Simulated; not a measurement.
Rn2+, configuration [Xe] 4f13.5 5d10 6s2 6p4.5 (fractional occupations, a model configuration). Method: Dirac Kohn-Sham, PBEsol, spin-unpolarised, spherical densities, point nucleus; open shells are shared between the two j in proportion to 2j + 1; computed with a radial shooting solver on a logarithmic mesh with Libxc functionals.

X-ray form factor f0, the Fourier transform of the density (f0(0) = 84):

sin(theta)/lambda (1/angstrom),f0 (electrons)
0.05,82.981
0.1,80.213
0.15,76.377
0.2,72.169
0.25,68.048
0.3,64.205
0.4,57.405
0.5,51.549
0.6,46.480
0.8,38.409
1,32.317
1.25,26.333
1.5,21.736
2,16.179

Time and hardware: the run behind this took 0.25 s on one thread (processor not recorded).
